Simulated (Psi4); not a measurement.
The aim was a calculation of I3Sn, charge -1, singlet, geometry from GFN2-xTB (such geometries of metal compounds can be far from the true shape) (all electrons, no relativity) (a gas-phase anion, which may not be bound at this level) with Psi4 with HF/STO-3G.

Here is a job for Psi4.
```
memory 2 GB

molecule {
-1 3
Sn
I  1 2.836263
I  1 2.836263 2 102.425508
I  1 2.836263 2 102.425508 3 -105.912050
}

set {
  basis sto-3g
  reference uhf
  scf_type pk
}

energy('scf')
print_variables()
```

It wrote (shortened):

```
   => Loading Basis Set <=

    Name: STO-3G
    Role: ORBITAL
    Keyword: BASIS

         ---------------------------------------------------------
                                   SCF
               by Justin Turney, Rob Parrish, Andy Simmonett
                          and Daniel G. A. Smith
                              UHF Reference
         ---------------------------------------------------------

  ==> Geometry <==

    Molecular point group: cs
    Full point group: C1

    Geometry (in Angstrom), charge = -1, multiplicity = 3:

       Center              X                  Y                   Z               Mass
    ------------   -----------------  -----------------  -----------------  -----------------
         SN          -0.845980479248    -0.409576071331     0.000000000000   119.902201630000
         I           -0.845980479248     2.426686928669     0.000000000000   126.904471900000
         I            0.822640939395    -1.019855118525     2.210802987824   126.904471900000
         I            0.822640939395    -1.019855118525    -2.210802987824   126.904471900000

  Running in cs symmetry.

  Rotational constants: A =      0.01222  B =      0.01222  C =      0.00679 [cm^-1]
  Rotational constants: A =    366.26564  B =    366.26564  C =    203.69492 [MHz]
  Nuclear repulsion = 2491.817521663121170

  Charge       = -1
  Multiplicity = 3
  Electrons    = 210
  Nalpha       = 106
  Nbeta        = 104

  ==> Algorithm <==

  SCF Algorithm Type is PK.
  DIIS enabled.
  MOM disabled.
  Fractional occupation disabled.
  Guess Type is SAD.
  Energy threshold   = 1.00e-06
  Density threshold  = 1.00e-06
  Integral threshold = 1.00e-12

  ==> Primary Basis <==

  Basis Set: STO-3G
    Blend: STO-3G
    Number of shells: 44
    Number of basis functions: 108
    Number of Cartesian functions: 116
    Spherical Harmonics?: true
    Max angular momentum: 2

  ==> Integral Setup <==

  Using in-core PK algorithm.
   Calculation information:
      Number of atoms:                   4
      Number of AO shells:              44
      Number of primitives:            132
      Number of atomic orbitals:       116
      Number of basis functions:       108

      Integral cutoff                 1.00e-12
      Number of threads:                 1

  Performing in-core PK
  Using 34650882 doubles for integral storage.
  We computed 141148 shell quartets total.
  Whereas there are 490545 unique shell quartets.

  ==> DiskJK: Disk-Based J/K Matrices <==
[...]
   @UHF iter  10: -26515.38562700154216   -2.82104e-06   8.09795e-07 DIIS
   @UHF iter  11: -26515.38562705827280   -5.67306e-08   1.92824e-07 DIIS
  Energy and wave function converged.

  ==> Post-Iterations <==

   @Spin Contamination Metric:   8.758116734E-03
   @S^2 Expected:                2.000000000E+00
   @S^2 Observed:                2.008758117E+00
   @S   Expected:                1.000000000E+00
   @S   Observed:                1.000000000E+00

    Orbital Energies [Eh]
    ---------------------

    Alpha Occupied:

[...]
      64Ap     0.142379

    Alpha Virtual:

[...]
    Beta Occupied:

[...]
    Beta Virtual:

[...]
      65Ap     0.501117

    Final Occupation by Irrep:
             Ap   App
    DOCC [    62,   42 ]
    SOCC [     2,    0 ]
    NA   [    64,   42 ]
    NB   [    62,   42 ]

  @UHF Final Energy: -26515.38562705827280

   => Energetics <=

    Nuclear Repulsion Energy =           2491.8175216631211697
    One-Electron Energy =              -41600.2787962508882629
    Two-Electron Energy =               12593.0756475294947450
    Total Energy =                     -26515.3856270582728030

  UHF NO Occupations:
  HONO-2 :   62 Ap 1.9968976
  HONO-1 :   63 Ap 1.0000000
  HONO-0 :   64 Ap 1.0000000
  LUNO+0 :   65 Ap 0.0031024
  LUNO+1 :   43App 0.0012822

Computation Completed

Properties will be evaluated at   0.000000,   0.000000,   0.000000 [a0]

Properties computed using the SCF density matrix

 Multipole Moments:

 ------------------------------------------------------------------------------------
     Multipole            Electronic (a.u.)      Nuclear  (a.u.)        Total (a.u.)
 ------------------------------------------------------------------------------------

 L = 1.  Multiply by 2.5417464519 to convert [e a0] to [Debye]
 Dipole X            :         -1.2108835            0.1208484           -1.0900352
 Dipole Y            :         -1.0008562            0.0585080           -0.9423482
 Dipole Z            :          0.0000000            0.0000000            0.0000000
 Magnitude           :                                                    1.4409014

 ------------------------------------------------------------------------------------

  Variable Map:
  ----------------------------------------------------------------------------
[...]
  Array Variable Map:
  ----------------------------------------------------------------------------
[...]
[...]
```

Q: Find the mistake and give the fix.

A: The multiplicity was typed as 3. The run ends without an error, but with the wrong result: -26515.38563 Eh against -26515.52718 Eh for the correct input (88.8 kcal/mol). Mend: -1 1.
```diff
 molecule {
--1 3
+-1 1
 Sn
   basis sto-3g
-  reference uhf
   scf_type pk
```
